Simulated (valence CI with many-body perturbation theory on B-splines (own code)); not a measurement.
## Hyperfine factors and g values of Fl73+

Calculated by relativistic CI+MBPT: five valence electrons over a frozen Dirac-Fock core [Kr], radial functions for each j: 7 s, 7 p, 8 d, 6 f, 4 g, 1 h, with the one-electron correlation potential Σ1 (screened to all orders), the two-electron term Σ2, the three-electron term Σ3, Breit, model QED; selected single and double excitations, second order for the rest, scaled by the run's own slope (own B-spline code, finite nucleus).

The last digits are not significant, and no measured levels were compared; by estimate large intervals hold to a few tenths of a per cent, small ones and those within an open d or f shell to about a per cent. Excitations out of the core, of the other parity, are not computed and may begin above about 262 eV (a cautious bound); beyond it only levels of the ground parity were kept, without lifetimes. The start configuration was taken from a lighter ion of the sequence.

A/g_I is the dipole constant over the nuclear g factor μ/I (μ in nuclear magnetons, uniformly magnetised nucleus), B/Q the quadrupole constant per barn. Both hold the static response of the core; the bare values leave it out. Large factors of s and p1/2 electrons are usually good to 5 to 10 %; those of open d and f shells near neutrality can be off by tens of per cent, and small factors of p3/2, d and f electrons come from cancelling terms and can be off by a factor of two or in sign, in half-filled shells by more. B is blank for J = 1/2, where it vanishes, and for nearly pure S terms. Energies count from the lowest level.

Levels are named by their leading jj configuration (3d3/2^4 stands for four electrons in 3d with j = 3/2), which in mixed levels can hold well under half, so a name can repeat and another be missing. Letters in brackets count levels of one name in rising energy.

```csv
Level,E (eV),g,A/g_I (MHz),A/g_I bare,B/Q (MHz/b),B/Q bare
(4d3/2^4 4d5/2) J=5/2,0.00,1.207,51900,56300,125000,119000
(4d3/2^3 4d5/2^2) J=5/2 [a],161.65,1.304,24400,29600,34000,31600
(4d3/2^3 4d5/2^2) J=7/2 [a],169.44,1.167,58400,62000,150000,144000
(4d3/2^3 4d5/2^2) J=11/2,170.82,1.082,82700,85700,-35400,-36400
(4d3/2^3 4d5/2^2) J=3/2 [a],170.95,1.092,83800,87200,114000,109000
(4d3/2^3 4d5/2^2) J=9/2,174.82,1.121,71800,75100,143000,138000
(4d3/2^3 4d5/2^2) J=5/2 [b],177.83,1.113,74500,77800,-15700,-14800
(4d3/2^3 4d5/2^2) J=7/2 [b],180.50,1.047,92900,95600,-171000,-164000
(4d3/2^3 4d5/2^2) J=1/2,181.84,1.660,-60700,-51300,,
(4d3/2^3 4d5/2^2) J=3/2 [b],194.76,0.813,153000,153000,-166000,-160000
(4d3/2^2 4d5/2^3) J=5/2 [a],330.07,1.347,9280,14500,2780,2710
(4d3/2^2 4d5/2^3) J=7/2 [a],336.82,1.205,48700,52700,-1380,-1340
(4d3/2^2 4d5/2^3) J=11/2,337.44,1.091,79400,82300,733,763
(4d3/2^2 4d5/2^3) J=9/2 [a],338.65,1.138,66600,70000,-4490,-4340
(4d3/2^2 4d5/2^3) J=13/2,341.45,1.063,87000,89700,10.5,61.1
(4d3/2^2 4d5/2^3) J=1/2 [a],342.09,0.390,270000,266000,,
(4d3/2^2 4d5/2^3) J=3/2 [a],343.37,1.150,63900,67500,-448,-532
(4d3/2^2 4d5/2^3) J=5/2 [b],343.82,1.016,99700,102000,-4410,-4150
(4d3/2^2 4d5/2^3) J=9/2 [b],347.98,1.096,78000,81000,866,843
(4d3/2^2 4d5/2^3) J=7/2 [b],349.55,0.978,110000,112000,-2710,-2570
(4d3/2^2 4d5/2^3) J=3/2 [b],350.63,0.864,141000,141000,5910,5840
(4d3/2^2 4d5/2^3) J=5/2 [c],350.80,1.049,90800,93300,2890,2660
(4d3/2^2 4d5/2^3) J=1/2 [b],355.44,1.726,-91100,-82100,,
(4d3/2^2 4d5/2^3) J=7/2 [c],355.87,1.022,98400,101000,2300,2180
(4d3/2^2 4d5/2^3) J=9/2 [c],362.04,1.099,77200,80300,12500,12100
(4d3/2^2 4d5/2^3) J=3/2 [c],372.13,1.173,57500,61300,-11000,-10700
(4d3/2^2 4d5/2^3) J=5/2 [d],375.87,1.171,57900,61600,9590,9330
(4d3/2 4d5/2^4) J=5/2 [a],507.17,1.272,27400,31800,-38100,-35500
(4d3/2 4d5/2^4) J=7/2,514.35,1.173,57600,61300,-156000,-150000
(4d3/2 4d5/2^4) J=11/2,515.76,1.073,83500,86200,35200,36400
(4d3/2 4d5/2^4) J=3/2,516.10,1.043,87700,89700,-115000,-111000
(4d3/2 4d5/2^4) J=9/2,520.10,1.115,72400,75500,-152000,-146000
(4d3/2 4d5/2^4) J=5/2 [b],523.32,1.107,74500,77500,21400,20300
```

The calculation behind this took 2.5 min on one thread of Intel Xeon at 2.3 GHz. The host was shared with other jobs.
